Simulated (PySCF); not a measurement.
Molecule: SMILES FC(C)=[Se], C2H3FSe.

Cartesian coordinates in Å; atom numbers follow the order of the lines, from 1:
```xyz
7

C    -0.699   -0.059   -0.025
C     0.775    0.041    0.032
F     1.345   -1.045    0.567
Se    1.790    1.362   -0.500
H    -1.099   -0.204    0.980
H    -0.988   -0.930   -0.617
H    -1.122    0.840   -0.463
```

Frames of a GFN2-xTB Langevin trajectory at 600 K; GIAO PBE0/pcSseg-1 shieldings in PySCF 2.14.0 with density-fitted response routines, gas phase, non-relativistic; equivalent atoms averaged within each frame.

Shifts are taken against calculated references (same method and geometry level): ¹³C (σref 186.93) and ¹H (σref 31.72) vs TMS; ¹⁹F (σref 170.95) against CFCl3; ⁷⁷Se (σref 1758.31) against Me2Se. The references are static minima.

Problem. How do the shifts (ppm) fluctuate along the trajectory?

Solution. 
```tsv
time (fs)	C2	C1	F3	Se4	H5/H6/H7
optimised geometry	255.6	38.3	130.5	1427	3.09
250	260.3	32.1	187.9	1557	1.91
425	261.4	41.8	190.8	1543	4.46
625	247.5	40.0	181.4	1694	4.19
800	244.1	40.2	123.6	1438	3.79
1000	290.5	37.0	168.4	1998	3.80
mean of frames	260.7	38.2	170.4	1646	3.63
standard deviation	18.3	3.8	27.5	217	1.00
```

5 frames give an uncertainty of the mean of about the standard deviation over 2.2 at best, since frames this close in time may not be independent; classical motion lacks zero-point vibration, and the reference would need the same averaging.

Run times: 6 timed runs behind this (PBE0/pcSseg-1 NMR shielding; inputs of 7 atoms) needed 3.9 to 6.1 s of wall time each (median 4 s), on one thread of Arm Neoverse V2 or Intel Xeon 6975P-C. The hosts were shared with other jobs, which can slow a run.
